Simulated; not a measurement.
Results of a calculation; reference values are marked as such.
Os2+, 74 electrons, occupied as [Kr] 4d10 4f14 5s1 5p6 5d6 6d1 (not the ground configuration). Code: a radial shooting solver on a logarithmic mesh with Libxc functionals. Model: scalar-relativistic Kohn-Sham, OLYP, spin-polarised, spherical densities, point nucleus; open shells are filled with parallel spins first (spin-orbit coupling, left out, can overturn this in heavy ions).

X-ray form factor f0, the Fourier transform of the density (f0(0) = 74):

sin(theta)/lambda (1/angstrom)  f0 (electrons)
0.05                                    72.939
0.1                                     70.485
0.15                                    67.487
0.2                                     64.140
0.25                                    60.577
0.3                                     57.017
0.4                                     50.494
0.5                                     44.983
0.6                                     40.322
0.8                                     32.716
1                                       26.768
1.25                                    21.406
1.5                                     17.975
2                                       14.179

Run time: the calculation behind this needed 0.45 s (wall time) on one thread (processor not recorded).
